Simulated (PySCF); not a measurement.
Ranking problems on computed properties.

Species are written as SMILES; each is one conformer at its optimised geometry, gas phase, non-relativistic unless stated. Electronic properties by PySCF.

Dipoles, sizes and rotational constants follow the conformer. The torsions of the flexible species, by atom-mapped SMILES:
- `[CH2:1]=[CH:2][C:3](=[S:4])[CH2:5][SiH2:6][C:7]#[N:8]`: C1–C2–C3–S4 -177°, C2–C3–C5–Si6 -89°, C3–C5–Si6–C7 63°
- `[CH:1]#[C:2][C:3]1=[C:4]([Cl:5])[C:6]/1=[CH:7]/[CH:8]=[CH2:9]`: C6–C7–C8–C9 180°
- `[CH2:1]=[CH:2][C:3]1([O:4][CH3:5])[CH2:6][CH2:7][CH2:8]1`: C1–C2–C3–O4 27°, C2–C3–O4–C5 68°
- `[CH3:1][S:2][C:3]1=[CH:4][CH2:5][Si@H:6]1[C:7]#[N:8]`: C1–S2–C3–C4 -175°
- `[CH3:1][CH2:2][CH:3]=[O:4]`: C1–C2–C3–O4 0°
- `[O:1]=[C:2]=[P:3][c:4]1[cH:5][cH:6][c:7]([Cl:8])[cH:9][cH:10]1`: C2–P3–C4–C5 180°

The conformers of `O=CC1CCCCC1` and `CO[C@]12CC[C@H](C1)C2` aren't listed.

(1) Rank by static isotropic polarisability, lowest first (PBE0/def2-SVPD at GFN2-xTB geometries).
A. `C=CC(=S)C[SiH2]C#N`
B. `C#CC1=C(Cl)C/1=C/C=C`
C. `CSC1=CC[Si@H]1C#N`
D. `Fc1nccnc1F`
E. `C1CCC(C=O)CC1`
F. `C=CC1(OC)CCC1`

(2) By how much do the two ends of that ranking differ?

(3) Rank by smallest rotational constant, lowest first (GFN2-xTB).
A. `O=C=Pc1ccc(Cl)cc1`
B. `C#CC1=C(Cl)C/1=C/C=C`
C. `CCC=O`
D. `CSC1=CC[Si@H]1C#N`

(4) Rank by lowest singlet excitation, lowest first (TDDFT PBE0/def2-SVPD at GFN2-xTB geometries).
A. `C1CCC1(C=C)OC`
B. `CO[C@]12CC[C@H](C1)C2`
C. `O=CC1CCCCC1`
D. `Fc1nccnc1F`
E. `CSC1=CC[Si@H]1C#N`
F. `C(C=C)(=S)C[SiH2]C#N`
G. `C#CC1=C(Cl)C/1=C/C=C`

(5) Rank by dipole moment, lowest first (PBE0/def2-SVPD at GFN2-xTB geometries).
A. `CSC1=CC[Si@H]1C#N`
B. `Fc1nccnc1F`
C. `C#CC1=C(Cl)C/1=C/C=C`
D. `C=CC1(OC)CCC1`

(6) Rank by electronic spatial extent ⟨r²⟩ about the centre of nuclear charge, highest first (PBE0/def2-SVPD at GFN2-xTB geometries).
A. `C#CC1C(=C\C=C)/C=1Cl`
B. `Fc1nccnc1F`
C. `C=CC1(OC)CCC1`
D. `CSC1=CC[Si@H]1C#N`

(7) Give the two extremes of that set in Å².

(8) Rank by HOMO–LUMO gap, lowest first (PBE0/def2-SVPD at GFN2-xTB geometries).
A. `C=CC(=S)C[SiH2]C#N`
B. `O=CC1CCCCC1`
C. `C=CC1(OC)CCC1`
D. `Fc1nccnc1F`
E. `CO[C@]12CC[C@H](C1)C2`
F. `CSC1=CC[Si@H]1C#N`

(9) By how much do the two ends of that ranking differ?

Results:

(1) D (58.5 au), E (81.1 au), F (85.4 au), C (107.1 au), A (112.8 au), B (127.0 au).

(2) By 68.5 au, between `C#CC1=C(Cl)C/1=C/C=C` and `Fc1nccnc1F`.

(3) A (0.391 GHz), B (0.550 GHz), D (0.801 GHz), C (4.652 GHz).

(4) F (2.16 eV), G (3.02 eV), E (4.12 eV), C (4.27 eV), D (4.77 eV), A (5.99 eV), B (6.81 eV).

(5) D (1.12 D), C (1.88 D), B (2.58 D), A (2.98 D).

(6) A (1891 bohr²), D (1445 bohr²), C (978 bohr²), B (757 bohr²).

(7) `Fc1nccnc1F`: 212 Å²; `C#CC1=C(Cl)C/1=C/C=C`: 529 Å².

(8) A (3.73 eV), F (5.18 eV), D (6.15 eV), B (6.58 eV), C (7.32 eV), E (7.88 eV).

(9) By 4.15 eV, between `CO[C@]12CC[C@H](C1)C2` and `C=CC(=S)C[SiH2]C#N`.

Cost: 9 timed runs behind this (inputs of 10 to 20 atoms) needed 8 s to 1.8 min of wall time each (median 60 s), on one thread of various AMD EPYC, Arm Neoverse and Intel Xeon processors (where recorded). Some hosts were shared with other jobs.
